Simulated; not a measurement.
Input:

```yaml
crystal:
  periodic: [false, false, false]
  atoms:
    - { symbol: Al, position_ang: [-0.076288, 0.0514, 0.319939] }
    - { symbol: C, position_ang: [-0.019092, 0.211131, 2.253927] }
    - { symbol: H, position_ang: [-0.927355, -0.193882, 2.737369] }
    - { symbol: H, position_ang: [0.859398, -0.303809, 2.684877] }
    - { symbol: H, position_ang: [0.061682, 1.274117, 2.551988] }
    - { symbol: F, position_ang: [1.386242, 0.17652, -0.4714] }
    - { symbol: C, position_ang: [-1.65784, 0.005642, -0.805558] }
    - { symbol: H, position_ang: [-2.524021, -0.45485, -0.294545] }
    - { symbol: H, position_ang: [-1.959153, 1.031893, -1.09208] }
    - { symbol: H, position_ang: [-1.479642, -0.545741, -1.747506] }
    - { symbol: H, position_ang: [-0.392487, -2.217724, 0.194561] }
    - { symbol: H, position_ang: [-0.022841, -2.178399, 0.873428] }
basis:
  gaussian: { orbitals: "6-31G*" }
hamiltonian:
  xc: lda
neb:
  order_check: false
  images: 5
  f_tol: 0.05
  max_iterations: 60
  final_atoms:
    - { symbol: Al, position_ang: [0.07822225, -0.67158311, -0.30866731] }
    - { symbol: C, position_ang: [-0.15986066, -0.18420026, 2.22780683] }
    - { symbol: H, position_ang: [-1.13409124, 0.32848574, 2.23282574] }
    - { symbol: H, position_ang: [0.25429966, -0.23671761, 3.24882258] }
    - { symbol: H, position_ang: [0.57183993, 0.38390346, 1.61639204] }
    - { symbol: F, position_ang: [1.35618053, 0.39920796, -0.42123231] }
    - { symbol: C, position_ang: [-1.70477351, -0.02592789, -0.70071229] }
    - { symbol: H, position_ang: [-2.47768144, -0.67044618, -0.2411705] }
    - { symbol: H, position_ang: [-1.86152082, 1.00946313, -0.34589712] }
    - { symbol: H, position_ang: [-1.89134461, -0.02545426, -1.79210554] }
    - { symbol: H, position_ang: [0.5000176, -2.21472539, -0.20358513] }
    - { symbol: H, position_ang: [-0.28268468, -1.2357076, 1.89252301] }
  initial_path:
    images:
      - { positions_ang: [[-0.076288, 0.0514, 0.319939], [-0.019092, 0.211131, 2.253927], [-0.927355, -0.193882, 2.737369], [0.859398, -0.303809, 2.684877], [0.061682, 1.274117, 2.551988], [1.386242, 0.17652, -0.4714], [-1.65784, 0.005642, -0.805558], [-2.524021, -0.45485, -0.294545], [-1.959153, 1.031893, -1.09208], [-1.479642, -0.545741, -1.747506], [-0.392487, -2.217724, 0.194561], [-0.022841, -2.178399, 0.873428]] }
      - { positions_ang: [[-0.05066852, 0.02517054, 0.20974026], [-0.00783162, 0.1545609, 2.27204538], [-0.94743334, -0.20925697, 2.72271016], [0.83050696, -0.42622596, 2.68840027], [0.12968694, 1.20549369, 2.58365833], [1.4103956, 0.09213039, -0.60208631], [-1.67561379, -0.00560297, -0.86559271], [-2.44441112, -0.6172177, -0.4382917], [-2.07241357, 0.97799228, -0.96243985], [-1.49152524, -0.36814946, -1.85770451], [-0.34925893, -2.06313224, 0.33933224], [-0.08283036, -1.90946447, 1.11522843]] }
      - { positions_ang: [[-0.02504905, -0.00105892, 0.09954153], [0.00342877, 0.0979908, 2.29016376], [-0.96751169, -0.22463195, 2.70805133], [0.80161592, -0.54864292, 2.69192354], [0.19769188, 1.13687038, 2.61532865], [1.4345492, 0.00774077, -0.73277262], [-1.69338759, -0.01684794, -0.92562741], [-2.36480123, -0.77958541, -0.58203839], [-2.18567414, 0.92409156, -0.83279969], [-1.50340848, -0.19055792, -1.96790302], [-0.30603086, -1.90854049, 0.48410348], [-0.14281973, -1.64052994, 1.35702885]] }
      - { positions_ang: [[0.00057043, -0.02728839, -0.01065721], [0.01468915, 0.0414207, 2.30828214], [-0.98759003, -0.24000692, 2.69339249], [0.77272487, -0.67105989, 2.69544681], [0.26569682, 1.06824707, 2.64699898], [1.4587028, -0.07664884, -0.86345893], [-1.71116138, -0.02809292, -0.98566212], [-2.28519135, -0.94195311, -0.72578509], [-2.29893471, 0.87019083, -0.70315954], [-1.51529172, -0.01296638, -2.07810154], [-0.26280279, -1.75394873, 0.62887471], [-0.20280909, -1.37159541, 1.59882928]] }
      - { positions_ang: [[0.02645437, -0.24205329, -0.10999391], [-0.04349412, -0.03378629, 2.28145704], [-1.03642377, -0.05050937, 2.53987024], [0.59991647, -0.52627913, 2.8799054], [0.36774452, 0.84013253, 2.30346333], [1.42452871, 0.08197009, -0.71605005], [-1.70903209, -0.02737124, -0.89067884], [-2.34935471, -0.8514508, -0.56424689], [-2.15313008, 0.91661493, -0.58407206], [-1.64064268, -0.01712901, -1.98276954], [-0.00852933, -1.90754095, 0.3513881], [-0.22943429, -1.32629948, 1.69672719]] }
      - { positions_ang: [[0.05233831, -0.4568182, -0.20933061], [-0.10167739, -0.10899328, 2.25463193], [-1.0852575, 0.13898819, 2.38634799], [0.42710807, -0.38149837, 3.06436399], [0.46979223, 0.612018, 1.95992769], [1.39035462, 0.24058903, -0.56864118], [-1.7069028, -0.02664957, -0.79569556], [-2.41351808, -0.76094849, -0.4027087], [-2.00732545, 0.96303903, -0.46498459], [-1.76599365, -0.02129163, -1.88743754], [0.24574413, -2.06113317, 0.07390148], [-0.25605949, -1.28100354, 1.7946251]] }
      - { positions_ang: [[0.07822225, -0.67158311, -0.30866731], [-0.15986066, -0.18420026, 2.22780683], [-1.13409124, 0.32848574, 2.23282574], [0.25429966, -0.23671761, 3.24882258], [0.57183993, 0.38390346, 1.61639204], [1.35618053, 0.39920796, -0.42123231], [-1.70477351, -0.02592789, -0.70071229], [-2.47768144, -0.67044618, -0.2411705], [-1.86152082, 1.00946313, -0.34589712], [-1.89134461, -0.02545426, -1.79210554], [0.5000176, -2.21472539, -0.20358513], [-0.28268468, -1.2357076, 1.89252301]] }
```

Launched with:

```bash
$ dft run input.yaml --threads 1 --pin off --max-ram 2048MiB --backend cpu --events-out ev --progress --plain --runs-dir out
```

Hardware: 1 thread of Arm Neoverse V2, on a shared host.

Task: Roughly how long does this run take, and how much memory?

Result: 2.1 min, with a peak of 0.12 GiB, for 15 band iterations.
